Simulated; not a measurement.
Neutral magnesium, 12 electrons, occupied as [He] 2p6 3s2 3p2 (not the ground configuration).

Method: scalar-relativistic Kohn-Sham, B86b exchange with PBE correlation, spin-polarised, spherical densities, point nucleus; open shells are filled with parallel spins first; computed with a radial shooting solver on a logarithmic mesh with Libxc functionals.

Energy parts (hartree):
part                      energy
total                 -193.60489
kinetic                193.84648
electron-nucleus      -456.34354
Hartree                 84.01707
exchange-correlation   -15.12491

Orbitals (lengths in bohr, moments of r in powers of bohr; <r^-3> diverges for s and p1/2; r(max) is where P^2 peaks):
1s up: occ. 1; eigenvalue (hartree) -47.90311; <r^4> 0.001365; r(max) 0.08496
1s down: occ. 1; eigenvalue (hartree) -47.89717; <r^4> 0.001365; r(max) 0.08495
2p up: occ. 3; eigenvalue (hartree) -2.85027; <r^4> 0.5185; r(max) 0.4572; <r^-3> 29.91
2p down: occ. 3; eigenvalue (hartree) -2.84113; <r^4> 0.5150; r(max) 0.4577; <r^-3> 29.86
3s up: occ. 1; eigenvalue (hartree) -0.37440; <r^4> 69.39; r(max) 1.989
3s down: occ. 1; eigenvalue (hartree) -0.31571; <r^4> 73.15; r(max) 1.964
3p up: occ. 2; eigenvalue (hartree) -0.17052; <r^4> 176.0; r(max) 2.302; <r^-3> 1.949
3p down: occ. 0; eigenvalue (hartree) -0.11403; <r^4> 227.6; r(max) 2.303; <r^-3> 1.897

The highest occupied level is 3p up at -4.640 eV. Summed over all electrons, <r^2> = 35.47 bohr^2, which gives a Langevin (diamagnetic) susceptibility term of -28.1 x 10^-6 cm^3/mol. The density falls to 0.001 e/bohr^3 at r = 4.55 bohr.

Time and hardware: the run behind this took 0.14 s of wall time on one thread (processor not recorded).
